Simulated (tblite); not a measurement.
Compound: C₄H₁₀NO₂Si (doublet state).
Cartesian coordinates in Å at the GFN2-xTB level; atoms count from 1:
```
atom  x, y, z in Å
C1    -2.2219   -1.9550    0.9012
O2    -1.0261   -1.3647    0.6129
C3    -0.9968   -0.5006   -0.4846
N4    -1.8800    0.5991   -0.2088
C5    -1.5094    1.7863   -0.3481
O6     0.2969   -0.1668   -0.7430
Si7    1.4661   -0.1596    0.4140
C8     2.9090    0.6272   -0.5249
H9    -2.2446   -2.4026    1.8743
H10   -3.1072   -1.5911    0.4166
H11   -1.4173   -1.0104   -1.3767
H12   -2.2225    2.5624   -0.1122
H13   -0.5212    2.0876   -0.6956
H14    1.0549    0.6570    1.5616
H15    1.7682   -1.5227    0.8448
H16    2.7383    1.6776   -0.7422
H17    3.0908    0.1233   -1.4692
H18    3.8141    0.5593    0.0683
```

Computed with GFN2-xTB (tblite): harmonic, unscaled wavenumbers at the GFN2-xTB geometry, gas phase. This tight-binding method is rough: wavenumbers can miss measured ones by several per cent, in bad cases by 10 to 20. Modes of hydrogen on silicon can be 10 to 20 % off. One conformer, not necessarily the lowest. Open shells enter through the occupations alone, without spin polarisation, and single modes of such species can be off by tens of per cent.

Harmonic wavenumbers (cm⁻¹): 46.4, 60.1, 73.4, 101.3, 111.0, 113.2, 180.1, 204.5, 278.9, 313.4, 441.3, 480.8, 504.4, 506.4, 605.4, 634.9, 689.5, 736.2, 772.2, 787.6, 806.4, 821.3, 861.6, 948.1, 986.4, 990.1, 1111.6, 1136.9, 1169.1, 1236.3, 1265.3, 1287.0, 1346.4, 1373.6, 1401.5, 1483.5, 1491.3, 1748.7, 2210.7, 2272.9, 2765.2, 2949.6, 3037.1, 3044.3, 3064.5, 3073.0, 3117.0, 3182.5.

A = 2741, B = 1179, C = 907.1 MHz; mass 132.048 u (most abundant isotopes); point group C1, symmetry number 1; spin multiplicity 2.

Task: Zero-point energy?

Result: ½Σν̃ = 28911 cm⁻¹ = 82.66 kcal/mol.

Task: Give the ideal-gas entropy at 273.15 K and 1 bar in the rigid-rotor, harmonic-oscillator model (classical rotation).

Result: Translation 40.14, rotation 28.82, vibration 33.73, spin (R ln 2) 1.38: S = 104.1 cal/(mol K).

Task: And Cp and H(273.15 K) − H(0)?

Result: Cp = 39.23 cal/(mol K), of which vibrations give 31.28 (their classical limit is 48 R = 95.4); H(273.15 K) − H(0) = 6.82 kcal/mol without the zero-point energy, 4.65 from vibrations.

Task: How do the functions run with temperature in this model?

Result: 
| T (K) | S (cal/(mol K)) | Cp (cal/(mol K)) | H − H(0) (kcal/mol) | G − H(0) (kcal/mol) | ln q(vib) |
| --- | --- | --- | --- | --- | --- |
| 100 | 74.8 | 22.1 | 1.52 | -5.95 | 2.57 |
| 200 | 93.0 | 31.9 | 4.22 | -14.39 | 6.06 |
| 300 | 107.9 | 41.9 | 7.91 | -24.45 | 9.25 |
| 500 | 133.4 | 58.3 | 18.02 | -48.65 | 15.15 |
| 800 | 164.4 | 73.5 | 38.00 | -93.49 | 23.11 |
| 1000 | 181.5 | 80.1 | 53.39 | -128.12 | 27.88 |

q(vib) and H(0) count from the zero-point level.

Task: What must be added to the electronic energy to get the Gibbs energy at 273.15 K and 1 bar?

Result: ZPE + [H(273.15 K) − H(0)] − T·S = 82.66 + 6.82 − 28.43 = 61.05 kcal/mol.

Task: Which modes carry the vibrational entropy at 273.15 K?

Result: 46.4 cm⁻¹: 4.79; 60.1 cm⁻¹: 4.28; 73.4 cm⁻¹: 3.89; 101.3 cm⁻¹: 3.26; 111.0 cm⁻¹: 3.08; 113.2 cm⁻¹: 3.04 cal/(mol K); the other 42 give 11.39 together.

Task: Blend soft modes into free rotors: weight 1/[1 + (100 cm⁻¹/ν̃)⁴] for the oscillator and the rest for a rotor with moment μB/(μ + B), μ = h/(8π²ν), B = 10⁻⁴⁴ kg m². What vibrational entropy results?

Result: 30.47 cal/(mol K) in place of 33.73, which changes −T·S at 273.15 K by +0.89 kcal/mol.

Hindered rotation and anharmonicity are outside this model. Other conformers, if any are populated, would add a mixing term that is left out. The structure is chiral; the term R ln 2 for an equal mix with its mirror image is left out.

Hardware: one thread, Arm Neoverse V1 (aarch64), no GPU, shared host with 64 logical CPUs at a one-minute load of 39. Cost: 0.71 s of wall time. This covers the Hessian and the dipole derivatives.
